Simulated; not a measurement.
Reactions of F2H5NOSi2 (`O[SiH2]N[SiH](F)F`).

Isolated molecules relaxed with PBE0-D4/def2-TZVP; ΔE leaves out vibrations. CBS: MP2 limit from def2 TZ/QZ plus the TZ coupled-cluster correction, frozen cores. This one scheme is used for every species. DFT in def2-TZVPP. Open shells (•) are unrestricted, without spin–orbit coupling. Each species was taken in one conformer, which may not be the lowest.

| reaction | B2PLYP (kcal/mol) | ωB97M-V (kcal/mol) | CCSD(T)/CBS(def2) (kcal/mol) |
| --- | --- | --- | --- |
| `O[SiH2]N[SiH](F)F` + `FC(F)C(F)(F)C(F)F` → `F[SiH2]N[SiH](F)F` + `OC(F)(C(F)F)C(F)F` | -15.0 | -14.7 | -15.4 |
| `O[SiH2]N[SiH](F)F` + H₂O → `O[SiH2]O` + `N[SiH](F)F` | -10.0 | -8.9 | -7.9 |
| `O[SiH2]N[SiH](F)F` + H–F → `F[SiH2]N[SiH](F)F` + H₂O | -10.8 | -10.4 | -10.3 |
| `O[SiH2]N[SiH](F)F` + `CBN` → `CB(N)[SiH2]O` + `N[SiH](F)F` | 25.4 | 25.4 | 24.9 |
| `O[SiH2]N[SiH](F)F` + H₂O → `O[SiH2]N[SiH](O)F` + H–F | 10.6 | 10.2 | 10.2 |
| `O[SiH2]N[SiH](F)F` → `N[SiH](F)F` + `O[SiH]` | 60.3 | 60.5 | 62.4 |
| `O[SiH2]N[SiH](F)F` → `[NH][SiH](F)F`• + `O[SiH2]`• | 120.0 | 125.0 | 125.8 |
| `O[SiH2]N[SiH](F)F` + H₂ → `F[SiH](F)N[SiH3]` + H₂O | 21.4 | 21.7 | 21.0 |
| `O[SiH2]N[SiH](F)F` + `N[SiH2][SiH3]` → `O[SiH2]N[SiH2][SiH3]` + `N[SiH](F)F` | -0.2 | -1.0 | -1.0 |
| `O[SiH2]N[SiH](F)F` + H₂ → `O[SiH2]N[SiH2]F` + H–F | 33.4 | 33.6 | 32.8 |

Largest T1 diagnostic: 0.016, for `O[SiH]`.

Wall-clock times of runs on species here (2 to 14 atoms): PBE0-D4/def2-TZVPP single point (19 runs), 0.05 to 18 s each on 2 to 5 threads, plus one NVIDIA H100 GPU for 4 of the runs; PBE0-D4/def2-TZVP vibrational analysis (14 runs), 0.15 s to 2.6 min each on 2 to 5 threads, plus one NVIDIA H100 GPU for 2 of the runs. They ran on various AMD EPYC and Arm Neoverse processors (where recorded). Some hosts and some GPUs were shared, and the program was a development build.
